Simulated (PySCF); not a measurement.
An unknown is described by computed data only.

Formula: C2H5BN; charge -1.

- XPS: B1s 188.9, C1s 285.0, C1s 285.9, N1s 398.9 eV [ΔSCF SCAN, pcX-2 on the ionised atom, pcseg-1 elsewhere, spin-free X2C]
- Rotational structure: rotational constants A, B, C: 24.733, 4.207, 3.791 GHz [PBE0-D3(BJ)/def2-SVP]
- 13C NMR: chemical shifts (computed TMS as zero) by class: 150.4 (1 C), 2.8 (1 C) ppm [GIAO PBE0/pcSseg-1]
- Couplings: largest of the computed one-bond spin–spin couplings (means over like bonds): 13C–1H +120.2 (×3), 11B–1H +91.9 (×2), 13C–11B +59.6, 13C–11B +47.9, 15N–13C -15.5 Hz [B3LYP/pcJ-1]
- NMR, other nuclei: isotropic shieldings of nuclei other than C and H, by class: 141 (1 B), -41 (1 N) ppm [GIAO PBE0/pcSseg-1]
- 1H NMR: chemical shifts (computed TMS as zero) by class: 1.14 (2 H), -0.53 (3 H) ppm [GIAO PBE0/pcSseg-1]

Electronic properties: PySCF, gas phase, density fitting. Levels stand in brackets. Isolated species at its PBE0-D3(BJ)/def2-SVP geometry, gas phase. The geometry's basis has no diffuse functions, a weakness for an anion. No diffuse functions stand in pcJ-1 and pcSseg-1, which bears on an anion's orbital energies. NMR classes are plain means over equivalent atoms (diastereotopic ones count apart unless rotation or inversion swaps them), as if these changed places fast.

Question: Propose a structure and show how it fits.

Answer: Numbering: `[CH3:1][BH2-:2][C:3]#[N:4]`. 2 carbons fall into 2 classes; from least to most shielded: cyano carbon [C3] (150.4 ppm), sp3 carbon bound to boron [C1] (2.8 ppm). Hydrogen classes from least to most shielded: 2 H on a four-coordinate boron, B2 (1.14 ppm), 3 H on an sp3 carbon bound to boron, C1 (-0.53 ppm). The other shieldings belong to: 141 ppm, four-coordinate boron [B2]; -41 ppm, cyano nitrogen [N4]. The couplings run between: +120.2 Hz, sp3 carbon bound to boron [C1] and its hydrogen (with 2 like pairs); +91.9 Hz, four-coordinate boron [B2] and its hydrogen (with 1 like pair); +59.6 Hz, cyano carbon [C3] and four-coordinate boron [B2]; +47.9 Hz, sp3 carbon bound to boron [C1] and four-coordinate boron [B2]; -15.5 Hz, cyano nitrogen [N4] and cyano carbon [C3]. The core levels belong to: B1s 188.9 eV, four-coordinate boron [B2]; C1s 285.0 eV, sp3 carbon bound to boron [C1]; C1s 285.9 eV, cyano carbon [C3]; N1s 398.9 eV, cyano nitrogen [N4]. The optimised geometry has point group Cs and is an asymmetric top. Structure: `N#C[BH2-]C`. The assignments are read from this structure; whether some other isomer fits the data as well wasn't checked.

Run times: 4 timed runs behind this (inputs of 9 atoms) needed 4 to 13 s of wall time each, on one thread (processor not recorded). For example: PBE0/pcSseg-1 NMR shielding, 4 s; PBE0-D3(BJ)/def2-SVP geometry optimisation, 5.8 s; B3LYP/pcJ-1 indirect spin-spin coupling, 13 s. The times give a sense of scale, and aren't a controlled comparison.
